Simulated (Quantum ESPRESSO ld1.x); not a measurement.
The numbers below are computed, except where a source is named.
Species: neutral uranium. Configuration: [Rn] 5f3 6d1 7s2.

Code: ld1.x of Quantum ESPRESSO 7.5. Model: Dirac Kohn-Sham, PW91, spin-unpolarised, spherical densities, point nucleus; open shells are shared between the two j in proportion to 2j + 1.

Energy parts (Ry):
total: -56170.34
kinetic: 68941.00
electron-nucleus: -145097.21
Hartree: 20947.85
exchange-correlation: -961.97

Orbitals (lengths in bohr, moments of r in powers of bohr; <r^-3> diverges for s and p1/2):
orbital,occ.,eigenvalue (Ry),<r^4>,<r^-3>
1s1/2,2,-8514.33,1.953e-07,-
2s1/2,2,-1590.06,0.00002652,-
2p1/2,2,-1532.87,0.00001519,-
2p3/2,4,-1251.31,0.00002871,35340
3s1/2,2,-401.342,0.0009440,-
3p1/2,2,-375.433,0.0008016,-
3p3/2,4,-310.558,0.001275,8764
3d3/2,4,-269.690,0.0008070,1559
3d5/2,6,-256.537,0.0009216,1200
4s1/2,2,-102.247,0.01918,-
4p1/2,2,-90.5916,0.01956,-
4p3/2,4,-73.6777,0.02984,2311
4d3/2,4,-55.1621,0.03137,385.5
4d5/2,6,-52.0539,0.03525,288.7
4f5/2,6,-27.7255,0.03777,71.16
4f7/2,8,-26.9159,0.03998,66.60
5s1/2,2,-22.7040,0.3482,-
5p1/2,2,-18.1874,0.4199,-
5p3/2,4,-14.1872,0.6466,544.3
5d3/2,4,-7.59425,1.109,74.84
5d5/2,6,-7.00160,1.263,55.26
6s1/2,2,-3.50282,8.464,-
6p1/2,2,-2.20128,14.01,-
6p3/2,4,-1.54878,24.76,84.74
7s1/2,2,-0.31496,543.1,-
5f5/2,1.28571,-0.27444,19.81,5.710
5f7/2,1.71429,-0.21348,25.06,5.149
6d3/2,0.4,-0.19684,286.2,4.812
6d5/2,0.6,-0.16070,391.1,3.240

The highest occupied level is 6d5/2 at -2.186 eV. The density falls to 0.001 e/bohr^3 at r = 5.37 bohr. For comparison, the ionisation energy in NIST's Atomic Spectra Database is 6.194 eV (measured). In exact Kohn-Sham theory the highest level is minus the ionisation energy, but local and semilocal functionals leave it too shallow, through self-interaction and a potential that decays too fast; potentials with the right tail come closer.

Beside tabulated values, note that spin-unpolarised runs miss the spin-polarisation part of the exchange energy of open shells.

Time and hardware: the run behind this took 2 s of wall time on one thread (processor not recorded).
